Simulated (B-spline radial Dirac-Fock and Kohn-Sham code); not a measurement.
Form factor and incoherent scattering function of Np³⁺

System: Np³⁺ in the configuration [Rn] 5f4.

Level of theory: Dirac-Fock orbitals of the configuration average with a finite nucleus; an atomic code on a B-spline grid. f₀ is the Fourier transform of the spherical electron density, S the Waller-Hartree incoherent function, and s = sin θ/λ.

| s (Å⁻¹) | f₀ | S | tabulated f₀ |
| --- | --- | --- | --- |
| 0 | 90.000 | 0.000 | 90.001 |
| 0.06 | 88.664 | 1.398 | 88.654 |
| 0.08 | 87.672 | 2.369 | 87.655 |
| 0.09 | 87.089 | 2.915 | 87.068 |
| 0.12 | 85.042 | 4.699 | 85.014 |
| 0.15 | 82.652 | 6.569 | 82.622 |
| 0.18 | 80.049 | 8.416 | 80.023 |
| 0.23 | 75.542 | 11.355 | 75.530 |
| 0.29 | 70.311 | 14.684 | 70.313 |
| 0.36 | 64.839 | 18.294 | 64.849 |
| 0.45 | 58.863 | 22.381 | 58.876 |
| 0.56 | 52.773 | 26.741 | 52.774 |
| 0.71 | 45.898 | 32.149 | 45.874 |
| 0.88 | 39.619 | 37.623 | 39.614 |
| 1.11 | 33.037 | 43.828 | 33.042 |
| 1.38 | 27.051 | 49.345 | 27.012 |
| 1.73 | 21.183 | 54.847 | 21.200 |
| 2.17 | 16.536 | 60.633 | 16.613 |
| 2.71 | 13.559 | 66.495 | 13.487 |
| 3.39 | 11.053 | 71.838 | 10.945 |
| 4.24 | 8.287 | 76.130 | 8.417 |
| 5.31 | 6.004 | 79.665 | 6.090 |
| 6.64 | 4.741 | 82.581 | – |

Tabulated f₀: the analytical fit of Waasmaier and Kirfel, Acta Cryst. A51, 416 (1995). These are calculations too.

f₀ starts at the number of electrons, 90, and has fallen to half at s ≈ 0.73 Å⁻¹. The sum of ⟨r²⟩ over the electrons is 51.66 bohr².
